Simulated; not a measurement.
Task: These are the eigenvalues of the occupied orbitals of an atom or ion with whole-number occupations (hartree). Method: Dirac Kohn-Sham, PBE, spin-unpolarised, spherical densities, finite nucleus; Fermi nuclear charge, rms radius of each element as measured or else 0.836 A^(1/3) + 0.57 fm; computed with a radial shooting solver on a logarithmic mesh with Libxc functionals.

1s1/2: -4638.715
2s1/2: -910.4257
2p1/2: -881.5655
2p3/2: -716.2097
3s1/2: -261.7598
3p1/2: -248.3854
3p3/2: -209.8040
3d3/2: -188.5152
3d5/2: -180.8033
4s1/2: -96.12289
4p1/2: -89.96333
4p3/2: -79.45236
4d3/2: -69.61265
4d5/2: -67.65581
4f5/2: -54.76044
4f7/2: -54.21520

Which element is it, and in what charge state? The configuration may be excited. Open shells, if any, are shared by 2j + 1.

Result: Z = 95, americium, charge +35: Am35+ in [Kr] 4d10 4f14. The list shows which subshells hold electrons but not how many an open one holds; the 1s level, -4638.7 hartree, gives Z - s = 96.3 by -(Z - s)^2/2, which with screening and relativity narrows Z to a few neighbours, and the depths of the outer levels then fix element, charge and occupations together.

Time and hardware: the run behind this needed 0.16 s of wall time on one thread (processor not recorded).
